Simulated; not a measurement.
Species: H8N2Si2, SMILES `[SiH3]N[SiH2]N` (charge 0, multiplicity 1), formula H$_{8}$N$_{2}$Si$_{2}$.

Task: How many basis functions does frozen-core CCSD(T)/cc-pVTZ // PBE0-D4/def2-TZVP use, how many core orbitals are frozen, and how many electrons are correlated?

Result: 240 basis functions and 12 frozen orbitals, which leaves 26 correlated electrons. Core time is of the order of minutes.
